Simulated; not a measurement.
Ideal-gas functions of CH₃BFNOS (`OC1(S)NB1F`) at 298.15 K and 1 bar, from a frequency run at PBE0-D4/def2-TZVP.

Molar mass 106.92 g/mol, point group C1 (symmetry number 1), electronic degeneracy 1, moments of inertia 106.736, 261.056, 306.253 u Å². Harmonic wavenumbers (cm⁻¹, unscaled): 117, 136, 237, 290, 341, 371, 462, 536, 560, 611, 776, 913, 927, 1026, 1113, 1283, 1300, 1726, 2717, 3629, 3848.

Use S(trans) = R[1.5 ln M + 2.5 ln T − 1.1517]; rotational temperatures θ = 24.2544 K / I; S(rot) = R[ln(√π/σ · √(T³/θAθBθC)) + 1.5]; for each mode x = 1.438777 ν̃/T, S = R[x/(eˣ − 1) − ln(1 − e⁻ˣ)] and H = RT x/(eˣ − 1); 1 cm⁻¹ = 0.0119627 kJ/mol; R = 8.31446 J/(mol·K).

Q: By hand: the entropy, in J/(mol·K).

A: Translation 167.1. Rotation: θ = 0.2272, 0.0929, 0.0792 K, giving 114.9. Vibration, mode by mode: 13.18, 11.96, 7.64, 6.17, 5.05, 4.50, 3.18, 2.40, 2.19, 1.80, 0.95, 0.55, 0.52, 0.35, 0.25, 0.12, 0.11, 0.02, 0.00, 0.00, 0.00, in all 61.0. Electronic 0.0. Sum 343.0 J/(mol·K).

Q: By hand: H − E and G − E in kJ/mol, counted from the electronic energy.

A: Zero-point energy ½ × 22919 × 0.0119627 = 137.1; thermal vibration 10.7; translation, rotation and pV give 4 RT = 9.9. H − E = 157.7 kJ/mol, and G − E = 157.7 − 298.15 × 343.0/1000 = 55.4 kJ/mol.

Vibration gives 18 % of the entropy, 25.1 J/(mol·K) of it from the modes under 150 cm⁻¹: soft modes count most, and the harmonic formula is weakest for them. The sum counts one conformer and one mirror image; others add a mixing term.

Wall times of runs on this molecule (9 atoms): PBE0-D4/def2-TZVP relaxation, 53 s; PBE0-D4/def2-TZVP vibrational analysis, 3 min. They ran on 4 threads of virtual AMD Turin. The hosts were shared, and the program was a development build.
